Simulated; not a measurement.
Results of a calculation; reference values are marked as such.
Q: The hassium ion Hs2+, configuration [Rn] 5f14 6d5 7s1. Level of theory: Dirac Kohn-Sham, PBE, spin-unpolarised, spherical densities, finite nucleus; open shells are shared between the two j in proportion to 2j + 1; Fermi nuclear charge, rms radius 5.97 fm (estimated from 0.836 A^(1/3) + 0.57 fm) (a radial shooting solver on a logarithmic mesh with Libxc functionals). Some entries of the table are withheld. Estimate them.

orbital,occ.,eigenvalue (eV),r(max) (bohr),<r> (bohr)
1s1/2,2,-173492.4,0.005810,0.01052
2s1/2,2,-34641.49,0.03715,0.04319
2p1/2,2,(1),0.02481,0.03386
2p3/2,4,(2),0.03611,0.04655
3s1/2,2,(3),0.1064,0.1139
3p1/2,2,-8733.704,0.09709,0.1056
3p3/2,4,-6616.510,0.1191,0.1282
3d3/2,4,(4),0.09031,0.1095
3d5/2,6,(5),0.09580,0.1158
4s1/2,2,-2577.916,0.2356,(6)
4p1/2,2,-2356.461,0.2300,0.2404
4p3/2,4,-1762.398,0.2706,0.2822
4d3/2,4,-1416.329,0.2566,(7)
4d5/2,6,-1316.714,0.2673,(8)
4f5/2,6,-861.5048,0.2199,0.2655
4f7/2,8,-832.6664,0.2244,0.2708
5s1/2,2,-652.6284,0.4722,0.4883
5p1/2,2,-556.0022,0.4779,0.4981
5p3/2,4,-391.4498,0.5557,0.5824
5d3/2,4,-250.4621,0.5785,(9)
5d5/2,6,-226.7088,0.6013,(10)
6s1/2,2,-123.0767,0.9560,1.028
6p1/2,2,-90.5544,1.013,1.111
5f5/2,6,-64.1930,0.6644,0.7926
6p3/2,4,-59.9088,1.215,1.355
5f7/2,8,-59.6992,0.6780,0.8131
6d3/2,2,-24.3967,1.512,1.826
7s1/2,1,-23.7819,2.237,2.502
6d5/2,3,-22.1268,1.602,1.943
7p1/2,0,-16.8732,2.586,2.941
7p3/2,0,-13.2489,3.166,3.548

A: 
(1) 2p1/2 eigenvalue (eV): -33692.71
(2) 2p3/2 eigenvalue (eV): -24860.76
(3) 3s1/2 eigenvalue (eV): -9192.432
(4) 3d3/2 eigenvalue (eV): -5896.674
(5) 3d5/2 eigenvalue (eV): -5518.395
(6) 4s1/2 <r> (bohr): 0.2447
(7) 4d3/2 <r> (bohr): 0.2741
(8) 4d5/2 <r> (bohr): 0.2855
(9) 5d3/2 <r> (bohr): 0.6225
(10) 5d5/2 <r> (bohr): 0.6490

Timing: the calculation behind this took 0.23 s (wall time) on one thread (processor not recorded).
